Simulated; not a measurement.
Correlation energies from several functionals, in hartree. Species: Tc [Kr] 4d5 5s2; I51+ [He]; K4+ [Ne] 3s2 3p3; Pa11+ [Hg]. Method: non-relativistic Kohn-Sham, PBE, spin-polarised, spherical densities, point nucleus; computed with a radial shooting solver on a logarithmic mesh with Libxc functionals. Every spin shell is full or empty, so the densities are truly spherical. Functionals are evaluated on that one density, not self-consistently.

functional,Tc,I51+,K4+,Pa11+
PW92,-3.9374,-0.30058,-1.2617,-8.9411
VWN5,-3.9554,-0.30121,-1.2682,-8.9762
PZ,-3.9298,-0.30220,-1.2547,-8.9538
Chachiyo,-3.8782,-0.29978,-1.2371,-8.8563
PBE,-2.1461,-0.048195,-0.57326,-5.2041
PBEsol,-2.4443,-0.063105,-0.67496,-5.8196
LYP,-2.0792,-0.050160,-0.63292,-4.5364
P86,-2.4447,-0.25554,-0.65935,-5.8620
PW91,-2.3253,-0.076559,-0.63821,-5.6034
AM05,-3.6544,-0.26181,-1.1451,-8.4485
TPSS,-2.1482,-0.049228,-0.57968,-5.2030
revTPSS,-2.1790,-0.050979,-0.59263,-5.2374
SCAN,-2.1605,-0.045792,-0.57419,-5.2214
B95,-2.5959,-0.10892,-0.69787,-6.6147
Tao-Mo,-2.0637,-0.033584,-0.52768,-5.0996

Timing: 4 timed runs behind this took 0.11 to 0.46 s of wall time each, on one thread (processor not recorded).
